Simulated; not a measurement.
Results of a calculation; reference values are marked as such.
Question: Species: neutral tennessine. Configuration: [Rn] 5f14 6d10 7s1 7p5 6f1 (a chosen configuration; the ground configuration is not known). Code: a radial shooting solver on a logarithmic mesh with Libxc functionals. Model: Dirac Kohn-Sham, PBE, spin-unpolarised, spherical densities, finite nucleus; open shells fill j = l - 1/2 first; Fermi nuclear charge, rms radius 6.13 fm (estimated from 0.836 A^(1/3) + 0.57 fm).

Spin-orbit splittings of the eigenvalues, e(l+1/2) - e(l-1/2), with zeta = 2 splitting/(2l+1) and mean radii in bohr:

| shell | occ. | splitting (eV) | zeta (eV) | <r> j=l-1/2 | <r> j=l+1/2 |
|---|---|---|---|---|---|
| 2p | 6 | 14030 | 9351 | 0.02801 | 0.04237 |
| 3p | 6 | 3418 | 2279 | 0.09029 | 0.1159 |
| 3d | 10 | 547.7 | 219.1 | 0.09851 | 0.1053 |
| 4p | 6 | 988.5 | 659.0 | 0.2060 | 0.2522 |
| 4d | 10 | 151.0 | 60.42 | 0.2430 | 0.2548 |
| 4f | 14 | ? | ? | 0.2337 | 0.2392 |
| 5p | 6 | 292.3 | 194.9 | 0.4191 | 0.5071 |
| 5d | 10 | 39.91 | 15.96 | 0.5307 | 0.5555 |
| 5f | 14 | 9.147 | 2.614 | 0.6199 | 0.6343 |
| 6p | 6 | 68.40 | 45.60 | 0.8671 | 1.080 |
| 6d | 10 | 6.329 | 2.531 | 1.301 | 1.384 |
| 6f | 1 | 0.0003342 | 0.00009550 | 16.78 | 16.79 |
| 7p | 5 | 8.888 | 5.925 | 2.130 | 2.851 |

Estimate the 4f splitting.

Answer: 45.08 eV (zeta = 12.88 eV).

The calculation behind this took 0.34 s of wall time on one thread (processor not recorded).
